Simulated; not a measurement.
Reaction (redistribution): `N#[C][SnH]([F])[F]` + `O=C=N[SiH2]Cl` → `O=C=[N][SnH]([F])[F]` + `N#C[SiH2]Cl`

Gas-phase electronic energies from the program, PBE0-D4/def2-TZVP geometries. CCSD(T)/CBS is the MP2 limit (def2-TZVPP, def2-QZVPP) plus CCSD(T) − MP2 in def2-TZVPP, frozen cores. This one scheme is used for every species. Elements past krypton have def2 core potentials. For Sn outer-core shells are correlated without core-valence functions, which leaves a few kJ/mol of doubt a bond. Each species was taken in one conformer, which may not be the lowest.

```
               species  CCSD(T)/CBS(def2) energy (Eh)
  `N#[C][SnH]([F])[F]`                     -507.00240
       `O=C=N[SiH2]Cl`                     -918.06992
`O=C=[N][SnH]([F])[F]`                     -582.21667
         `N#C[SiH2]Cl`                     -842.84721
```

(1) Work out ΔE.

Largest T1 diagnostic among the species: 0.016.

## Answers

(1) ΔE = (-582.21667) + (-842.84721) − (-507.00240) − (-918.06992) = 0.00844 Eh = +22.2 kJ/mol.

Leaving LDA and LC-ωPBE aside and taking each functional with its dispersion term where it has one, the values, not all of them listed here, spread over 5.9 kJ/mol, from revPBE-D4 to BHLYP-D4. LDA lies +3.9 kJ/mol from PBE without D4. From BLYP to BHLYP (50 % exact exchange), in def2-TZVPP and without D4, ΔE moves by +3.9 kJ/mol.

Wall-clock times of runs on species here (6 to 7 atoms): revPBE-D4/def2-TZVPP single point (4 runs), 1.4 to 3.6 s each on 2 threads; PBE0-D4/def2-TZVP vibrational analysis (4 runs), 52 s to 3 min each on 2 threads, plus one NVIDIA H100 GPU for one of the runs. The processor was AMD EPYC 7R13 (where recorded). Some hosts and some GPUs were shared with other jobs. The program was a development build.
